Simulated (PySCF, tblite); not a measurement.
Isomers of C4H9F3Si2. Level: GFN2-xTB in tblite, geometry and Hessian alike; calculated harmonic values, unscaled, isolated species. Against measured fundamentals such values can be off by several per cent, at times by over 20. Modes of hydrogen on silicon can be 10 to 20 % off. One conformer each.

Electronic energies: PBE0/pcSseg-1 single points on the GFN2-xTB geometries (PySCF, gas phase).

| SMILES | electronic energy, lowest = 0 (kJ/mol) |
| --- | --- |
| C[SiH2]/C=C(\[SiH3])C(F)(F)F | 73.7 |
| FC(F)(F)[Si@H]1CCC[SiH2]1 | 0.0 |
| FC(F)[Si@@H]1C[SiH2][C@H](F)C1 | 33.2 |

Task: How do GFN2-xTB zero-point energies change the relative energies?

Result: 
```
                        SMILES  ZPE (kJ/mol)  of it from modes above 1550 cm⁻¹  electronic (kJ/mol)  with ZPE, lowest = 0 (kJ/mol)  lowest mode (cm⁻¹)  rings
     FC(F)(F)[Si@H]1CCC[SiH2]1         316.8                             146.7                  0.0                            0.0                  19      1
FC(F)[Si@@H]1C[SiH2][C@H](F)C1         313.8                             147.5                 33.2                           30.2                  32      1
  C[SiH2]/C=C(\[SiH3])C(F)(F)F         293.9                             150.0                 73.7                           50.9                  23      0
```

The zero-point energies span 22.9 kJ/mol, from `C[SiH2]/C=C(\[SiH3])C(F)(F)F` to `FC(F)(F)[Si@H]1CCC[SiH2]1`. The order is unchanged.

Task: And how do the electronic energies of GFN2-xTB itself compare?

Result: `FC(F)(F)[Si@H]1CCC[SiH2]1` 0.0; `FC(F)[Si@@H]1C[SiH2][C@H](F)C1` 26.9; `C[SiH2]/C=C(\[SiH3])C(F)(F)F` 29.0 kJ/mol, lowest = 0. Against the energies above, taken from the same isomer `FC(F)(F)[Si@H]1CCC[SiH2]1`, the largest difference is 44.7 kJ/mol.

Wall time of the runs with 18 atoms in the input: PBE0/pcSseg-1 NMR shielding in PySCF (3 runs), 73 s to 2.1 min each. They ran on one thread of Arm Neoverse N1 or Intel Xeon at 2.5 GHz. The hosts were shared, so the times are rough.
